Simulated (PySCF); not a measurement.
**Spinor energies of Th(48+) (thorium, charge +48)**

Start: [Kr] 4d6; 4d3/2 filled at m_j = -3/2, -1/2, +1/2, +3/2; 4d5/2 filled at m_j = +3/2, +5/2. Calculated with PySCF 2.14 in an uncontracted even-tempered set (16 s from 6.8 bohr⁻², ratio 2.8; 14 p from 8.9 bohr⁻², ratio 2.8; 9 d from 8.9 bohr⁻², ratio 2.8; 3 f from 36 bohr⁻², ratio 3): generalised Hartree-Fock with the X2C-1e Hamiltonian and a Gaussian nucleus; one run each with spin-orbit coupling (SO) switched off, then screened by Boettger's factors.

```json
{"spinor shell": "1s1/2", "electrons": "2", "ε, spin-free (eV)": "-112679.3", "ε, screened SO (eV)": "-112607.7", "weight of nominal j (screened SO)": "1.000", "rms radius, screened SO (bohr)": "0.0158"}
{"spinor shell": "2s1/2", "electrons": "2", "ε, spin-free (eV)": "-22982.1", "ε, screened SO (eV)": "-22957.5", "weight of nominal j (screened SO)": "1.000", "rms radius, screened SO (bohr)": "0.0640"}
{"spinor shell": "2p1/2", "electrons": "2", "ε, spin-free (eV)": "-19665.4", "ε, screened SO (eV)": "-22188.7", "weight of nominal j (screened SO)": "1.000", "rms radius, screened SO (bohr)": "0.0537"}
{"spinor shell": "2p3/2", "electrons": "4", "ε, spin-free (eV)": "-19665.4", "ε, screened SO (eV)": "-18747.4", "weight of nominal j (screened SO)": "1.000", "rms radius, screened SO (bohr)": "0.0630"}
{"spinor shell": "3s1/2", "electrons": "2", "ε, spin-free (eV)": "-7543.4", "ε, screened SO (eV)": "-7534.1", "weight of nominal j (screened SO)": "1.000", "rms radius, screened SO (bohr)": "0.162"}
{"spinor shell": "3p1/2", "electrons": "2", "ε, spin-free (eV)": "-6596.3", "ε, screened SO (eV)": "-7189.7", "weight of nominal j (screened SO)": "1.000", "rms radius, screened SO (bohr)": "0.154"}
{"spinor shell": "3p3/2", "electrons": "4", "ε, spin-free (eV)": "-6596.3", "ε, screened SO (eV)": "-6371.6", "weight of nominal j (screened SO)": "1.000", "rms radius, screened SO (bohr)": "0.171"}
{"spinor shell": "3d3/2", "electrons": "4", "ε, spin-free (eV)": "-5740.8", "ε, screened SO (eV)": "-5840.5", "weight of nominal j (screened SO)": "1.000", "rms radius, screened SO (bohr)": "0.148"}
{"spinor shell": "3d5/2", "electrons": "6", "ε, spin-free (eV)": "-5740.8", "ε, screened SO (eV)": "-5666.3", "weight of nominal j (screened SO)": "1.000", "rms radius, screened SO (bohr)": "0.153"}
{"spinor shell": "4s1/2", "electrons": "2", "ε, spin-free (eV)": "-3368.9", "ε, screened SO (eV)": "-3365.2", "weight of nominal j (screened SO)": "1.000", "rms radius, screened SO (bohr)": "0.336"}
{"spinor shell": "4p1/2", "electrons": "2", "ε, spin-free (eV)": "-3019.6", "ε, screened SO (eV)": "-3219.2", "weight of nominal j (screened SO)": "1.000", "rms radius, screened SO (bohr)": "0.333"}
{"spinor shell": "4p3/2", "electrons": "4", "ε, spin-free (eV)": "-3019.6", "ε, screened SO (eV)": "-2942.0", "weight of nominal j (screened SO)": "1.000", "rms radius, screened SO (bohr)": "0.366"}
{"spinor shell": "4d3/2", "electrons": "4", "ε, spin-free (eV)": "-2697.0", "ε, screened SO (eV)": "-2723.3", "weight of nominal j (screened SO)": "0.996", "rms radius, screened SO (bohr)": "0.346"}
{"spinor shell": "4d5/2", "electrons": "2", "ε, spin-free (eV)": "-2697.0", "ε, screened SO (eV)": "-2670.4", "weight of nominal j (screened SO)": "0.996", "rms radius, screened SO (bohr)": "0.355"}
```

```csv
quantity,spin-free,screened SO
E (hartree),-24823.71098,-24898.89609
M_J,4,4
⟨J²⟩,20.000,20.003
⟨L²⟩,6.000,13.523
⟨S²⟩,6.000,2.896
```

Each row is a mean over spinors that exchange with the open shell spreads, by up to 26.266 eV (4p3/2).

Breit and QED terms are absent; they matter most for the inner s and p1/2 levels.

Densities and radii are taken from the X2C orbitals without a picture-change correction, which distorts them close to the nucleus.

Without spin-orbit coupling the j labels of p, d and f shells carry no meaning; the spin-free column gives the mean over the occupied spinors of each nl shell.

Time and hardware: of two timed runs behind this, the shorter took 7.7 s of wall time and the longer 20 s, on one thread of Arm Neoverse V1. The hosts were shared with other jobs, which can slow a run. Work shared with other runs, such as the integrals, isn't counted.
